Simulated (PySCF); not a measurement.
Cost against size for one kind of job: PySCF, GIAO PBE0/pcSseg-1 NMR shielding, non-relativistic, gas phase; work: shieldings, charges and field gradients. Hardware: one thread, Arm Neoverse N1 (aarch64), no GPU, shared host. The host was shared with other jobs, so the times are rough. Peak memory is the resident size of the whole Python process, interpreter and libraries included.

| species (SMILES) | atoms | electrons | basis functions | SCF cycles | wall time | peak memory |
| --- | --- | --- | --- | --- | --- | --- |
| CC[Si@@H](F)Br | 11 | 76 | 146 | 11 | 28 s | 0.79 GiB |
| C[SiH](C)/C=C\CF | 18 | 64 | 181 | 13 | ? | ? |
| CC(C)[SiH2]/C=C/F | 18 | 64 | 181 | 14 | 51 s | 0.82 GiB |
| CC/C=C/C[SiH2]F | 18 | 64 | 181 | 13 | 47 s | 0.81 GiB |
| CC/C=C/[SiH2]CF | 18 | 64 | 181 | 13 | 48 s | 0.76 GiB |
| C/C(F)=C(\C)C[SiH3] | 18 | 64 | 181 | 14 | 51 s | 0.82 GiB |
| ClCCC#CB(Cl)Br | 12 | 102 | 194 | 12 | 57 s | 0.89 GiB |
| CC(C)(C)[Se][SiH2]N | 20 | 92 | 215 | 12 | 84 s | 1.1 GiB |
| CCBS/C(C)=C\B(F)F | 20 | 84 | 227 | 14 | 88 s | 1.0 GiB |
| CB/C(=C\B(F)F)SCC | 20 | 84 | 227 | 14 | 94 s | 1.1 GiB |
| C=N[C@@H](CC)[Si@@H](N)NC | 24 | 80 | 235 | 14 | ? | ? |

Question: Estimate the withheld figures.

Answer: `C[SiH](C)/C=C\CF`: 48 s, 0.82 GiB; `C=N[C@@H](CC)[Si@@H](N)NC`: 1.8 min, 1.2 GiB.
